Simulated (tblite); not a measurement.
Compound: C₇H₆S.
Numbering: `[CH2:1]=[C:2]1[CH:3]=[CH:4][C:5]([CH:6]=[S:7])=[CH:8]1` (hydrogens: H9, H10 on C1; H11 on C3; H12 on C4; H13 on C6; H14 on C8)

Computed with GFN2-xTB (tblite), gas phase: L-BFGS steps from a force-field or distance-geometry start until the largest atomic force falls under 0.01 eV/Å.

Step 5: E = -576.9033 eV
```
atom  x, y, z in Å  |  force x, y, z in eV/Å
C1      2.4586   -0.4093   -0.4257    0.020  -0.007   0.020
C2      1.1868   -0.2335   -0.0443   -0.025   0.012  -0.075
C3      0.5856   -0.4226    1.2784    0.149  -0.033  -0.017
C4     -0.7192   -0.1355    1.2009   -0.024  -0.008   0.100
C5     -1.0466    0.2593   -0.1739   -0.103  -0.006   0.053
C6     -2.3406    0.6314   -0.6224   -0.024   0.002   0.039
S7     -3.6645    0.6794    0.3362   -0.005  -0.002   0.008
C8      0.1021    0.1949   -0.9099   -0.011   0.030  -0.090
H9      3.2281   -0.7312    0.2548   -0.030  -0.009   0.074
H10     2.7686   -0.2335   -1.4438   -0.043   0.003   0.024
H11     1.1247   -0.7429    2.1502    0.053   0.004  -0.046
H12    -1.4359   -0.1772    1.9997   -0.061   0.026  -0.058
H13    -2.4606    0.9030   -1.6676    0.094  -0.016  -0.017
H14     0.2121    0.4175   -1.9547    0.007   0.006  -0.014
```

Step 6: E = -576.9048 eV
```
atom  x, y, z in Å  |  force x, y, z in eV/Å
C1      2.4579   -0.4093   -0.4249    0.025  -0.008   0.013
C2      1.1859   -0.2332   -0.0456   -0.025   0.011  -0.068
C3      0.5862   -0.4225    1.2775    0.082  -0.019  -0.025
C4     -0.7196   -0.1359    1.2022    0.040  -0.005   0.040
C5     -1.0468    0.2590   -0.1730    0.013  -0.023   0.030
C6     -2.3395    0.6310   -0.6196   -0.034   0.009  -0.006
S7     -3.6649    0.6796    0.3351   -0.035  -0.002   0.038
C8      0.1027    0.1950   -0.9124   -0.110   0.025   0.027
H9      3.2260   -0.7313    0.2568   -0.022  -0.010   0.073
H10     2.7672   -0.2335   -1.4428   -0.026   0.003   0.012
H11     1.1273   -0.7426    2.1471    0.065  -0.005  -0.018
H12    -1.4381   -0.1764    1.9985   -0.061   0.020  -0.035
H13    -2.4569    0.9014   -1.6648    0.081  -0.005  -0.044
H14     0.2120    0.4181   -1.9562    0.008   0.010  -0.037
```

Step 7: E = -576.9066 eV
```
atom  x, y, z in Å  |  force x, y, z in eV/Å
C1      2.4577   -0.4094   -0.4236   -0.028   0.001   0.010
C2      1.1840   -0.2326   -0.0487    0.022  -0.001  -0.046
C3      0.5881   -0.4226    1.2754    0.039  -0.018   0.011
C4     -0.7182   -0.1368    1.2046    0.025   0.014  -0.037
C5     -1.0474    0.2582   -0.1711    0.102  -0.032   0.017
C6     -2.3388    0.6307   -0.6162   -0.038   0.012  -0.051
S7     -3.6662    0.6798    0.3346   -0.054   0.000   0.054
C8      0.1013    0.1958   -0.9150   -0.150   0.016   0.094
H9      3.2228   -0.7316    0.2611   -0.016  -0.008   0.062
H10     2.7647   -0.2333   -1.4412    0.010   0.001  -0.009
H11     1.1322   -0.7423    2.1430    0.069  -0.008  -0.013
H12    -1.4423   -0.1748    1.9962   -0.026   0.009  -0.018
H13    -2.4504    0.8993   -1.6623    0.054   0.005  -0.050
H14     0.2119    0.4191   -1.9589   -0.010   0.010  -0.024
```

Step 8: E = -576.9077 eV
```
atom  x, y, z in Å  |  force x, y, z in eV/Å
C1      2.4569   -0.4095   -0.4224    0.019  -0.004  -0.018
C2      1.1831   -0.2321   -0.0520   -0.034   0.001   0.016
C3      0.5905   -0.4230    1.2738   -0.014  -0.007   0.016
C4     -0.7166   -0.1374    1.2064    0.022   0.015  -0.059
C5     -1.0477    0.2573   -0.1690    0.087  -0.015  -0.004
C6     -2.3391    0.6306   -0.6142   -0.031   0.004  -0.049
S7     -3.6679    0.6800    0.3350   -0.037   0.003   0.034
C8      0.0985    0.1967   -0.9165   -0.091   0.000   0.092
H9      3.2200   -0.7320    0.2657   -0.033   0.003   0.032
H10     2.7631   -0.2332   -1.4401    0.037  -0.005  -0.008
H11     1.1374   -0.7423    2.1397    0.068  -0.010  -0.009
H12    -1.4460   -0.1733    1.9938    0.015  -0.001  -0.009
H13    -2.4443    0.8978   -1.6616    0.026   0.009  -0.039
H14     0.2115    0.4200   -1.9609   -0.033   0.007   0.005
```

Question: Estimate the geometry and energy of step 9. (The exact step hangs on the optimiser's Hessian estimate; all steps are aligned on step 8, rigid shifts and turns removed.)

Answer: E = -576.9083 eV, largest force 0.058 eV/Å
```
atom  x, y, z in Å  |  force x, y, z in eV/Å
C1      2.4571   -0.4096   -0.4222   -0.053   0.007  -0.001
C2      1.1818   -0.2319   -0.0532    0.038  -0.011   0.013
C3      0.5916   -0.4234    1.2733   -0.022  -0.005   0.025
C4     -0.7155   -0.1374    1.2067   -0.003   0.009  -0.033
C5     -1.0476    0.2567   -0.1678    0.004   0.007  -0.012
C6     -2.3398    0.6305   -0.6138   -0.013  -0.005  -0.025
S7     -3.6691    0.6801    0.3357   -0.010   0.004   0.005
C8      0.0963    0.1973   -0.9164   -0.015  -0.006   0.037
H9      3.2180   -0.7322    0.2685   -0.032   0.005   0.020
H10     2.7629   -0.2332   -1.4397    0.051  -0.006  -0.012
H11     1.1411   -0.7425    2.1380    0.056  -0.006  -0.015
H12    -1.4475   -0.1726    1.9923    0.036  -0.004  -0.008
H13    -2.4408    0.8973   -1.6621    0.008   0.009  -0.023
H14     0.2107    0.4205   -1.9615   -0.045   0.003   0.030
```

The energy changes by -0.0005 eV. The first-order estimate −F·Δx gives -0.0008 eV and the mean of the old and new forces, exact on a quadratic surface, -0.0005 eV. The step makes an angle of 62° with the force vector and moves no atom by more than 0.004 Å.

The cost below is that of the whole relaxation. On one thread, Arm Neoverse V2 (aarch64), no GPU, shared host, this took 0.11 s of wall time.
